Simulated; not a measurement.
`NB(F)[SiH3]` + CH₃NH₂ → `CNB(F)[SiH3]` + NH₃  (ligand exchange at a B–N bond)

Isolated molecules relaxed with PBE0-D4/def2-TZVP; ΔE leaves out vibrations. CCSD(T)/CBS is the MP2 limit (def2-TZVPP, def2-QZVPP) plus CCSD(T) − MP2 in def2-TZVPP, frozen cores. This one scheme is used for every species. Functionals use def2-TZVPP. One conformer a species, not always the lowest.

Is it downhill or uphill in electronic energy at CCSD(T)/CBS, and by how much? (Best estimate.)

The calculation gave: Downhill: ΔE = -2.3 kcal/mol.

What do these levels give: PBE-D4, ωB97M-V, r2SCAN, PBE0, HF/def2-QZVPP, MP2/def2-QZVPP? (Best estimate.)

The calculation gave: PBE-D4 -2.3, ωB97M-V -1.8, r2SCAN -1.7, PBE0 -1.3, HF/def2-QZVPP 0.3, MP2/def2-QZVPP -2.4 kcal/mol.

Largest T1 diagnostic among the species: 0.013.

The D4 term adds −1.2 kcal/mol with B3LYP and −0.7 kcal/mol with PBE0; it sums over pairs of atoms, weighted by their polarisabilities, and B3LYP, whose exchange is more repulsive, gets the larger term. In def2-TZVPP, CCSD(T) changes the Hartree–Fock value by −2.5 kcal/mol (the triples alone add −0.4 kcal/mol) and MP2 changes it by −2.6 kcal/mol.

B3LYP here is the variant with VWN-RPA as its local correlation; programs differ in this.

Wall times of runs on species here (4 to 12 atoms): PBE-D4/def2-TZVPP single point (4 runs), 1.1 to 2.4 s each; CCSD(T)/def2-TZVPP single point (4 runs), 1.6 s to 2.9 min each. They ran on 2 to 4 threads of AMD EPYC 7R13 or Arm Neoverse V2 (where recorded). Some hosts were shared, and the program was a development build.
